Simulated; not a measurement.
Abstraction of F: CH2F2 + C2H2I → CH2F + C2H2FI

Species: CH2F2 `FCF`, singlet; C2H2I `[H]/[C]=C\I`, doublet; CH2F `[CH2]F`, doublet; C2H2FI `F/C=C/I`, singlet. A radical takes F: the energy is the difference in strength between two C–F bonds in different surroundings.

Shapes, held fixed at every level: PBE0-D4/def2-TZVP. Programs: an electronic-structure code. The zero-point and thermal change to 298 K, harmonic and unscaled (PBE0-D4/def2-TZVP), is -2.6 kJ/mol.

| level | kind | ΔH(298 K) (kJ/mol) |
| --- | --- | --- |
| HF/def2-TZVPP | Hartree–Fock | +15.8 |
| SPW92/def2-TZVPP | LDA | -0.6 |
| PBE-D4/def2-TZVPP | GGA | +0.7 |
| r2SCAN-D4/def2-TZVPP | meta-GGA | +3.5 |
| B3LYP-D4/def2-TZVPP | global hybrid | +2.3 |
| BHLYP-D4/def2-TZVPP | global hybrid | +1.4 |
| wB97X-V/def2-TZVPP | range-separated hybrid | -3.8 |
| B2PLYP/def2-TZVPP | double hybrid | +2.0 |

B2PLYP/def2-TZVPP gives ΔH(298 K) = +2.0 kJ/mol; the levels span -3.8 to +15.8. That is about zero within the method's error. They disagree on the sign: 6 of 8 are positive. The median of the levels is +1.7. No measured value is set beside it here. Spin contamination: C2H2I (⟨S²⟩ up to 0.98). Open shells run unrestricted. For atoms past krypton def2 sets carry core potentials with scalar relativity. Outer-core shells of I are correlated, in sets that cover them unevenly.

Cost: 36 timed runs behind this (inputs of 4 to 6 atoms) needed 0.25 to 87 s of wall time each (median 2.2 s), on 2 threads (processor not recorded). Among them: BHLYP-D4/def2-TZVPP single point (4 runs), 0.5 to 3.5 s each; PBE0-D4/def2-TZVP vibrational analysis (4 runs), 7 to 81 s each. This isn't a like-for-like benchmark. The program was a development build.
